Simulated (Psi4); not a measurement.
CH₅N₂ (SMILES NC=[NH2+]), charge +1, singlet, geometry from GFN2-xTB. Base run: SVWN/STO-3G (Psi4 1.11).

Here is a job for Psi4.
```
memory 2 GB

molecule {
1 1
N     1.14797274    0.20018934    0.03700286
C     0.00000738   -0.40400940    0.15397542
N    -1.14797868    0.12474531   -0.16084144
H     1.21954645    1.14751701   -0.31697552
H     2.01157036   -0.25676282    0.29638706
H     0.00002593   -1.41964718    0.54105366
H    -1.21958691    1.06736807   -0.52715794
H    -2.01155856   -0.38896122   -0.05028975
}

set {
  basis sto-3g
}

energy('svwn')
print_variables()
```

The base run was repeated with changes; each row names its change, and settings that it needs were set with it.

```
change                        ΔE vs base (kcal/mol)       <S^2>  SCF cycles
----------------------------  ---------------------  ----------  ----------
base                                          0.000       0.000           6
charge = 1; multiplicity = 5             (withheld)  (withheld)          12
reference = unrestricted                      0.000       0.000           6
charge = 2; multiplicity = 2                  391.5       0.759           7
charge = 3; multiplicity = 1                 1036.8       0.000           8
charge = 1; multiplicity = 3                  134.1       2.002           7
charge = 2; multiplicity = 4                  584.3       3.755           8
charge = 0; multiplicity = 2             (withheld)  (withheld)           7
```

Problem. Some entries are withheld; supply them.

Solution. 
- charge = 1; multiplicity = 5, ΔE vs base (kcal/mol): 472.9
- charge = 1; multiplicity = 5, <S^2>: 6.003
- charge = 0; multiplicity = 2, ΔE vs base (kcal/mol): -30.37
- charge = 0; multiplicity = 2, <S^2>: 0.751

Open shells are given as the SCF converged; they aren't shown to be the lowest states, and a large step between rows can be another state.

All states are at the same geometry, so the differences are vertical. Another spin state of an ion may lie lower. Anions depend strongly on diffuse functions, and one that lies above the neutral species isn't bound at this level. A row whose <S^2> is well above S(S+1) is a mixture of spin states.
